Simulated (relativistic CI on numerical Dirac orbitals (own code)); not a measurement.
Calculated at this level of theory: Dirac-Coulomb-Breit CI, KLI orbitals optimised for each configuration, QED by a radiative potential, unscaled Slater integrals (own radial code, finite nucleus).

The strongest absorption lines from the ground level of an ion, among the configurations computed and to levels below about 17700 eV (vacuum wavelength in Å, gf): 0.7068 (0.013), 0.7238 (0.031), 0.7966 (0.021), 0.8356 (0.072), 1.0426 (0.037), 1.1885 (0.28), 3.1811 (1.2), 40.976 (0.04).

Task: Which ion is it?
A. Mc CVII
B. Mc CIII
C. Sg XCVI
D. Mc CV

Result: D. Mc CV has 11 electrons and the ground level 3s ²S1/2; the strongest line goes to 3p ²P°3/2. The pattern of lines fixes the number of electrons, and along that sequence the line energies rise steadily with the charge (about as its square where n changes within one kind of shell, about linearly where n is kept but much faster in heavy ions where fine structure, which grows about as Z⁴, sets the gap, and irregularly where shells cross), which fixes Z. Configurations outside the model, such as inner-shell arrays, can give stronger lines. At this charge energies of transitions that change n are usually good to better than 1 %, and those within a shell (Δn = 0) to a few per cent.

Cost: the run behind this took 0.71 s on one thread (processor not recorded).
